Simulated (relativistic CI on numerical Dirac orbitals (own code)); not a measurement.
Level scheme of Sg⁴⁵⁺

These numbers are calculated, not measured: Dirac-Coulomb-Breit CI, separate exchange-only KLI orbitals for each configuration, a model potential for QED, unscaled Slater integrals (own radial code, finite nucleus).

CI space (outside the closed core [Kr]): 4d¹⁰4f¹⁴5s, 4d¹⁰4f¹⁴5p, 4d¹⁰4f¹⁴5d, 4d¹⁰4f¹³5s², 4d¹⁰4f¹⁴5f, 4d¹⁰4f¹⁴5g, 4d¹⁰4f¹³5s5p, 4d¹⁰4f¹⁴6s, 4d¹⁰4f¹³5s5d, 4d⁹4f¹⁴5s², 4d¹⁰4f¹⁴6p, 4d¹⁰4f¹³5s5f, 4d¹⁰4f¹⁴6d, 4d⁹4f¹⁴5s5p, 4d¹⁰4f¹³5s6s, 4d¹⁰4f¹⁴6f, 4d¹⁰4f¹³5s5g. Double excitations out of closed p, d and f shells are left out; levels of such configurations are missing from the list, as are those of other unlisted configurations, and high levels can miss mixing partners.

The lowest level is 4d¹⁰4f¹⁴5s ²S1/2, with 100 % of that term; Hund's rules for 4d¹⁰4f¹⁴5s give ²S with J = 1/2, in agreement.

| No. | Configuration | Term | J | E (10³ cm⁻¹) | % | Landé g |
| --- | --- | --- | --- | --- | --- | --- |
| 1 | 4d¹⁰4f¹⁴5s | ²S | 1/2 | 0.0 | 100 | 1.995 |
| 2 | 4d¹⁰4f¹⁴5p | ²P° | 1/2 | 802.6 | 100 | 0.659 |
| 3 | 4d¹⁰4f¹⁴5p | ²P° | 3/2 | 2352.5 | 100 | 1.329 |
| 4 | 4d¹⁰4f¹³5s² | ²F° | 7/2 | 2656.6 | 100 | 1.135 |
| 5 | 4d¹⁰4f¹³5s² | ²F° | 5/2 | 2877.1 | 100 | 0.848 |
| 6 | 4d¹⁰4f¹³5s5p | ⁴D | 7/2 | 3368.3 | 31 | 1.178 |
| 7 | 4d¹⁰4f¹³5s5p | ²G | 9/2 | 3427.4 | 41 | 1.181 |
| 8 | 4d¹⁰4f¹³5s5p | ²G | 7/2 | 3428.5 | 33 | 1.111 |
| 9 | 4d¹⁰4f¹³5s5p | ²D | 5/2 | 3430.6 | 38 | 1.082 |
| 10 | 4d¹⁰4f¹⁴5d | ²D | 3/2 | 3573.1 | 98 | 0.793 |
| 11 | 4d¹⁰4f¹³5s5p | ⁴G | 5/2 | 3590.7 | 55 | 0.770 |
| 12 | 4d¹⁰4f¹³5s5p | ²G | 7/2 | 3649.7 | 42 | 0.986 |
| 13 | 4d¹⁰4f¹³5s5p | ²D | 5/2 | 3653.7 | 29 | 0.982 |
| 14 | 4d¹⁰4f¹³5s5p | ⁴F | 3/2 | 3658.3 | 46 | 0.657 |
| 15 | 4d¹⁰4f¹⁴5d | ²D | 5/2 | 3850.3 | 100 | 1.196 |
| 16 | 4d¹⁰4f¹³5s5p | ⁴G | 11/2 | 4928.8 | 100 | 1.266 |
| 17 | 4d¹⁰4f¹³5s5p | ²D | 3/2 | 4944.7 | 73 | 0.872 |
| 18 | 4d¹⁰4f¹³5s5p | ⁴D | 5/2 | 4949.8 | 38 | 1.145 |
| 19 | 4d¹⁰4f¹³5s5p | ²F | 7/2 | 4957.8 | 34 | 1.220 |
| 20 | 4d¹⁰4f¹³5s5p | ⁴F | 9/2 | 4958.9 | 56 | 1.239 |
| 21 | 4d¹⁰4f¹³5s5p | ²D | 5/2 | 5045.8 | 69 | 1.116 |
| 22 | 4d¹⁰4f¹³5s5p | ²G | 9/2 | 5053.2 | 72 | 1.144 |
| 23 | 4d¹⁰4f¹³5s5p | ²F | 7/2 | 5075.6 | 69 | 1.119 |
| 24 | 4d¹⁰4f¹³5s5p | ⁴D | 1/2 | 5137.0 | 100 | -0.015 |
| 25 | 4d¹⁰4f¹³5s5p | ⁴D | 3/2 | 5154.6 | 62 | 0.941 |
| 26 | 4d¹⁰4f¹³5s5p | ²G | 9/2 | 5164.1 | 60 | 1.135 |
| 27 | 4d¹⁰4f¹³5s5p | ⁴F | 5/2 | 5175.2 | 49 | 1.058 |
| 28 | 4d¹⁰4f¹³5s5p | ⁴F | 7/2 | 5179.7 | 32 | 1.096 |
| 29 | 4d¹⁰4f¹³5s5p | ²D | 3/2 | 5262.8 | 72 | 0.693 |
| 30 | 4d¹⁰4f¹³5s5p | ²G | 7/2 | 5276.6 | 69 | 0.950 |
| 31 | 4d¹⁰4f¹³5s5p | ²F | 5/2 | 5294.8 | 70 | 0.874 |
| 32 | 4d¹⁰4f¹⁴5f | ²F° | 5/2 | 5333.9 | 100 | 0.853 |
| 33 | 4d¹⁰4f¹⁴5f | ²F° | 7/2 | 5409.4 | 100 | 1.139 |
| 34 | 4d¹⁰4f¹³5s5d | ⁴P° | 5/2 | 6177.0 | 61 | 1.473 |
| 35 | 4d¹⁰4f¹³5s5d | ²H° | 9/2 | 6206.4 | 50 | 0.966 |
| 36 | 4d¹⁰4f¹³5s5d | ²P° | 3/2 | 6210.6 | 42 | 1.207 |
| 37 | 4d¹⁰4f¹³5s5d | ⁴F° | 7/2 | 6216.5 | 39 | 1.207 |
| 38 | 4d¹⁰4f¹³5s5d | ²H° | 11/2 | 6222.9 | 45 | 1.123 |
| 39 | 4d¹⁰4f¹³5s5d | ²F° | 5/2 | 6238.6 | 33 | 1.022 |
| 40 | 4d¹⁰4f¹³5s5d | ²G° | 9/2 | 6245.7 | 30 | 1.157 |
| 41 | 4d¹⁰4f¹³5s5d | ²G° | 7/2 | 6249.6 | 40 | 1.026 |
| 42 | 4d¹⁰4f¹⁴6s | ²S | 1/2 | 6312.3 | 100 | 1.998 |
| 43 | 4d¹⁰4f¹³5s5d | ⁴H° | 7/2 | 6418.2 | 84 | 0.702 |
| 44 | 4d¹⁰4f¹³5s5d | ²D° | 3/2 | 6428.0 | 23 | 1.074 |
| 45 | 4d¹⁰4f¹³5s5d | ²D° | 5/2 | 6441.7 | 27 | 0.966 |

Energies count from the lowest computed level; ° marks odd parity.

The mean weight of the leading LS term, summed over parents, in these 45 levels is 63 %, and that of the leading jj configuration (from the same eigenvectors) 99 %, so jj coupling describes them better and the LS labels are nominal.

At this charge energies of transitions that change n are usually good to better than 1 %, and those within a shell (Δn = 0) to a few per cent.

LS names give the leading component of a level, which can be under half, so a name can repeat, a term be missing and a line seem to break the LS rules.

Run time: the run behind this took 2 s on one thread of Arm Neoverse N1. The host was shared with other jobs.
